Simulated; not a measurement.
Calculated with an electronic-structure code (gas phase, PBE0-D4/def2-TZVP geometries, no zero-point term in ΔE). CBS: MP2 limit from def2 TZ/QZ plus the TZ coupled-cluster correction, frozen cores. This one scheme is used for every species. DFT in def2-TZVPP. HSE06 is defined as in plane-wave codes. For Ge outer-core shells are correlated without core-valence functions, which leaves a few kJ/mol of doubt a bond. Scalar relativity is left out up to krypton. Each species was taken in one conformer, which may not be the lowest.

`CCN[SiH3]` + `C[CH2][GeH]` → `C[CH2][Ge][CH2]C` + `N[SiH3]`  (formal exchange of groups at a C–N bond)

Q: Is it downhill or uphill in electronic energy at CCSD(T)/CBS, and by how much? (Best estimate.)

A: the program gave: Downhill: ΔE = -14.0 kcal/mol.

Q: What do these levels give: r2SCANh-D4, BHLYP-D4, r2SCAN, HSE06, SCS-MP2/def2-QZVPP, HF/CBS(def2)? (Best estimate.)

A: Computed: r2SCANh-D4 -12.9, BHLYP-D4 -11.4, r2SCAN -12.8, HSE06 -11.5, SCS-MP2/def2-QZVPP -13.7, HF/CBS(def2) -7.9 kcal/mol.

Largest T1 diagnostic among the species: 0.011.

The D4 term adds −1.3 kcal/mol with B3LYP and −0.7 kcal/mol with PBE0; it sums over pairs of atoms, weighted by their polarisabilities, and B3LYP, whose exchange is more repulsive, gets the larger term. In def2-TZVPP, CCSD(T) changes the Hartree–Fock value by −5.3 kcal/mol (the triples alone add −0.7 kcal/mol) and MP2 changes it by −7.2 kcal/mol.

B3LYP here is the variant with VWN-RPA as its local correlation; programs differ in this.

Wall-clock times of runs on species here (7 to 15 atoms): PBE0-D4/def2-TZVPP single point (4 runs), 0.6 to 20 s each on 2 to 4 threads, plus one NVIDIA H100 GPU for one of the runs; PBE0-D4/def2-TZVP vibrational analysis (4 runs), 15 s to 5 min each on 2 to 4 threads, plus one NVIDIA H100 GPU for one of the runs. They ran on various AMD EPYC and Arm Neoverse processors. The hosts and some GPUs were shared, so the times are rough. The program was a development build.
